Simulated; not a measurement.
Dispersion coefficients C6 (hartree bohr^6) between ground-configuration atoms and ions, from the Casimir-Polder integral (3/pi) of alpha_A(iw) alpha_B(iw). All-electron calculation, scalar-relativistic Kohn-Sham, exchange-only LDA, spin-polarised, spherical densities, finite nucleus; open shells are filled with parallel spins first (spin-orbit coupling, left out, can overturn this in heavy ions); Fermi nuclear charge, rms radius of each element as measured or else 0.836 A^(1/3) + 0.57 fm. Program: a radial shooting solver on a logarithmic mesh with Libxc functionals. Response by self-consistent Sternheimer equations with the Hartree and adiabatic exchange-only LDA kernel, the relativistic mass of each level held fixed and spin-orbit coupling left out. For heavy and open-shell atoms this level of theory can miss by tens of per cent.

C6,Rb,At2+,Zr,Sn,Ag,Cm,Hg3+
Rb,4862,,,,,,
At2+,498.6,136.9,,,,,
Zr,2689,399.2,1759,,,,
Sn,1635,290.0,1141,764.1,,,
Ag,1203,217.8,835.8,561.3,414.3,,
Cm,3009,459.0,1972,1285,943.5,2214,
Hg3+,196.7,66.11,164.6,124.3,95.69,192.8,34.75

Static polarisabilities (bohr^3): Rb ([Kr] 5s1) 327.9, At2+ ([Hg] 6p3) 16.42, Zr ([Kr] 4d2 5s2) 126.8, Sn ([Kr] 4d10 5s2 5p2) 68.85, Ag ([Kr] 4d10 5s1) 51.30, Cm ([Rn] 5f7 6d1 7s2) 144.9, Hg3+ ([Xe] 4f14 5d9) 5.889. The combination rule 2 Ca Cb / ((alpha_b/alpha_a) Ca + (alpha_a/alpha_b) Cb) gives 1272 for Sn-Cm, against 1285 from the integral.

Timing: 7 timed runs behind this took 1.9 to 4.7 s of wall time each (median 2.7 s), on one thread (processor not recorded).
